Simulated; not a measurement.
Reactions of C2H9AlSi (`[CH3][AlH][SiH2]C`).

Isolated molecules relaxed with PBE0-D4/def2-TZVP; ΔE leaves out vibrations. CCSD(T)/CBS adds triple-zeta CCSD(T) − MP2 to the extrapolated MP2 energy (def2 sets, frozen cores). This one scheme is used for every species, atoms too. DFT in def2-TZVPP. B3LYP here is the variant with VWN-RPA as its local correlation; programs differ in this. Open shells (•) are unrestricted, without spin–orbit coupling. Spin–orbit coupling would lower the free atoms: a little for Al, C, Si. For Ge outer-core shells are correlated without core-valence functions, so the limit isn't a true one: a few kJ/mol of doubt a bond, and 10 to 20 or more in all where bonds break to atoms. Scalar relativity is left out up to krypton. Each species was taken in one conformer, which may not be the lowest. Close contacts that the SMILES don't draw, and that count in the energies: H···Al 1.98 Å in `[CH3][AlH][SiH2]S[SiH3]`.

```
                                                                         reaction  B3LYP-D4 (kcal/mol)  r2SCAN-D4 (kcal/mol)  PBE0-D4 (kcal/mol)  MP2/CBS(def2) (kcal/mol)  CCSD(T)/CBS(def2) (kcal/mol)
                       `[CH3][AlH][SiH2]C` + `BS` → `[CH3][AlH][BH]S` + `C[SiH3]`                  4.9                   5.0                 5.7                       4.6                           4.8
                              `[CH3][AlH][SiH2]C` + H₂ → `[CH3][AlH][SiH3]` + CH₄                 -8.9                  -8.1                -8.3                      -6.8                          -8.1
                `[CH3][AlH][SiH2]C` + `[SiH3]S` → `[CH3][AlH][SiH2]S[SiH3]` + CH₄                -22.6                 -24.6               -24.7                     -25.2                         -23.3
                                    `[CH3][AlH][SiH2]C` → Al• + 2 C• + 9 H• + Si•               1033.3                1035.6              1030.1                    1032.1                        1034.3
`[CH3][AlH][SiH2]C` + `[SiH3]N[SiH3]` → `[CH3][AlH][N]([SiH3])[SiH3]` + `C[SiH3]`                -27.4                 -27.2               -24.3                     -30.0                         -27.7
                                   `[CH3][AlH][SiH2]C` → `[CH3][AlH2]` + `C[SiH]`                 54.5                  60.7                60.4                      58.6                          55.9
           `[CH3][AlH][SiH2]C` + `[SH][GeH3]` → `[CH3][AlH][S][GeH3]` + `C[SiH3]`                -31.6                 -32.0               -30.0                     -35.4                         -32.6
                           `[CH3][AlH][SiH2]C` + HCl → `[CH3][AlH][SiH2]Cl` + CH₄                -26.1                 -25.9               -25.1                     -26.6                         -25.3
           `[CH3][AlH][SiH2]C` + `BN[SiH3]` → `BN([SiH3])[SiH2]C` + `[CH3][AlH2]`                -11.4                 -10.1                -8.2                     -14.2                         -11.9
      `[CH3][AlH][SiH2]C` + `[AlH2][SiH3]` → `[CH3][AlH][SiH2][AlH2]` + `C[SiH3]`                 -5.8                  -7.0                -6.3                      -6.7                          -6.2
```

Largest T1 diagnostic: 0.018, for Al•.

Wall times of runs on species here (2 to 15 atoms): PBE0-D4/def2-TZVPP single point (21 runs), 0.05 to 9.6 s each on 2 to 4 threads, plus one NVIDIA H100 GPU for 2 of the runs; B3LYP-D4/def2-TZVPP single point (21 runs), 0.1 to 16 s each on 2 to 4 threads, plus one NVIDIA H100 GPU for 2 of the runs; r2SCAN-D4/def2-TZVPP single point (21 runs), 0.2 to 12 s each on 2 to 4 threads, plus one NVIDIA H100 GPU for 2 of the runs; PBE0-D4/def2-TZVP relaxation (21 runs), 0.15 s to 7.7 min each on 2 to 4 threads, plus one NVIDIA H100 GPU for 2 of the runs; CCSD(T)/def2-TZVPP single point (21 runs), 0.1 s to 14 min each on 2 to 4 threads, plus one NVIDIA H100 GPU for 3 of the runs; PBE0-D4/def2-TZVP vibrational analysis (19 runs), 0.15 s to 5.8 min each on 2 to 4 threads, plus one NVIDIA H100 GPU for one of the runs. They ran on various AMD EPYC and Arm Neoverse processors (where recorded). Some hosts and some GPUs were shared, and the program was a development build.
